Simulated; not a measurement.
C2H7ClOSi can be A, `[SiH3]OCCCl`, or B, `OCC[SiH2]Cl`.

Computed with an electronic-structure code on PBE0-D4/def2-TZVP structures; ΔE is electronic, products minus reactants. CCSD(T)/CBS adds triple-zeta CCSD(T) − MP2 to the extrapolated MP2 energy (def2 sets, frozen cores). DFT in def2-TZVPP. B3LYP here is the variant with VWN-RPA as its local correlation; programs differ in this. Each species was taken in one conformer, which may not be the lowest.

A:

Z-matrix (Å, degrees):
```
Si
O 1 1.647
H 1 1.480 2 106.2
H 1 1.489 2 110.6 3 -120.0
H 1 1.489 2 110.6 3 120.0
C 2 1.409 1 122.7 3 180.0
C 6 1.510 2 107.5 1 -179.5
H 6 1.097 2 111.1 1 -59.5
H 6 1.097 2 111.1 1 60.6
Cl 7 1.777 6 109.9 2 -179.9
H 7 1.089 6 110.9 2 60.9
H 7 1.089 6 110.9 2 -60.8
```

B:

Z-matrix (Å, degrees):
```
C
C 1 1.520
O 1 1.412 2 113.0
H 1 1.093 2 110.1 3 -117.6
H 1 1.098 2 110.0 3 124.6
Si 2 1.866 1 114.7 3 175.8
H 2 1.097 1 110.4 3 -62.4
H 2 1.097 1 109.5 3 54.9
H 3 0.961 1 108.3 2 64.0
Cl 6 2.063 2 109.7 1 62.2
H 6 1.482 2 110.9 1 -179.2
H 6 1.484 2 111.5 1 -56.3
```

**Question.** Which is lower in electronic energy at CCSD(T)/CBS, and by how much? (Best estimate.)

**Answer.** The calculation gave: B, by 15.9 kcal/mol.

**Question.** Give E(B) − E(A) in kcal/mol with B3LYP, MP2/def2-TZVPP, CCSD(T)/def2-TZVPP, B3LYP-D4, B2PLYP, HF/def2-TZVPP, PBE-D4. (Estimate.)

**Answer.** The calculation gave: B3LYP -14.2, MP2/def2-TZVPP -16.1, CCSD(T)/def2-TZVPP -15.2, B3LYP-D4 -14.7, B2PLYP -14.5, HF/def2-TZVPP -11.8, PBE-D4 -17.6. None reverses the order clearly.

Largest T1 diagnostic: 0.010.

In def2-TZVPP, CCSD(T) changes the Hartree–Fock value by −3.4 kcal/mol (the triples alone add −0.2 kcal/mol) and MP2 changes it by −4.4 kcal/mol.

Wall times of runs on species here (12 atoms): PBE-D4/def2-TZVPP single point (2 runs), 2.6 to 2.9 s each; PBE0-D4/def2-TZVPP single point (2 runs), 3.4 to 3.6 s each; B3LYP-D4/def2-TZVPP single point (2 runs), 5.5 to 6 s each; PBE0-D4/def2-TZVP relaxation (2 runs), 22 to 24 s each; CCSD(T)/def2-TZVPP single point (2 runs), 3.3 to 3.7 min each; PBE0-D4/def2-TZVP vibrational analysis, 3.6 min. They ran on 4 threads of Arm Neoverse V1 or Arm Neoverse V2 (where recorded). Some hosts were shared, and the program was a development build.
